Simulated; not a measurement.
The numbers below are computed, except where a source is named.
Correlation energies from several functionals, in hartree. Species: Tc [Kr] 4d5 5s2; Zn2+ [Ar] 3d10; Al2+ [Ne] 3s1; Mo [Kr] 4d5 5s1; Pd [Kr] 4d10. Code: a radial shooting solver on a logarithmic mesh with Libxc functionals. Model: non-relativistic Kohn-Sham, exchange-only B88, spin-polarised, spherical densities, point nucleus. Every spin shell is full or empty, so the densities are truly spherical. Functionals are evaluated on that one density, not self-consistently.

| functional | Tc | Zn2+ | Al2+ | Mo | Pd |
|---|---|---|---|---|---|
| PW92 | -3.9336 | -2.5716 | -0.87679 | -3.8119 | -4.3387 |
| Wigner | -2.1771 | -1.5009 | -0.54250 | -2.0708 | -2.4550 |
| PBEsol | -2.4407 | -1.5527 | -0.46370 | -2.3657 | -2.7315 |
| P86 | -2.4412 | -1.5361 | -0.44061 | -2.3594 | -2.7320 |
| TPSS | -2.1441 | -1.3606 | -0.39322 | -2.0741 | -2.4124 |
| revTPSS | -2.1748 | -1.3805 | -0.40314 | -2.1017 | -2.4433 |
| SCAN | -2.1577 | -1.3639 | -0.38974 | -2.0843 | -2.4172 |
| r2SCAN | -2.1748 | -1.3710 | -0.39309 | -2.1019 | -2.4307 |
| Tao-Mo | -2.0599 | -1.2951 | -0.35396 | -1.9947 | -2.3257 |

Time and hardware: 5 timed runs behind this took 0.17 to 0.32 s of wall time each (median 0.28 s), on one thread (processor not recorded).
